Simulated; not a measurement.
An input meant for AuF2⁻ (charge -1, singlet).

```yaml
crystal:
  periodic: [false, false, false]
  atoms:
    - {symbol: Au, position_ang: [-0.000006, 0.000000, 0.000010]}
    - {symbol: F, position_ang: [-1.180816, 1.190583, 1.081470]}
    - {symbol: F, position_ang: [1.180821, -1.190584, -1.081481]}
basis:
  gaussian: {orbitals: def2-SVPD}
total_charge: -1
hamiltonian: {xc: {name: wB97X-V}}
smearing: {width: 0.1}
output: {forces: true}
```

```sh
$ dft run in.yaml --threads 4 --pin off --events-out ev --progress --plain --max-ram 3916MiB
```

It prints (some lines left out):

```
Error: YAML parse error: error: line 11 column 1: unknown field `smearing`, expected one of crystal, accuracy, basis, kpoints, hamiltonian, magnetization, projection, total_charge, correlation, batch, efield, external_charges, scf, relax, neb, saddle, md, ramp, phonons, dielectric, real_time, elastic, magnetic_configurations, gw, evaluate, workflow, output, checkpoint, execution
 9 | total_charge: -1
10 | hamiltonian: {xc: {name: wB97X-V}}
11 | smearing: {width: 0.1}
12 | output: {forces: true}
```

In this input the input holds a key that doesn't belong there. The program refused the input.

The calculation behind this (3 atoms in its input) lasted 0.05 s of wall time on 4 threads of Arm Neoverse V2. The host was shared with other jobs. The program was a development build.
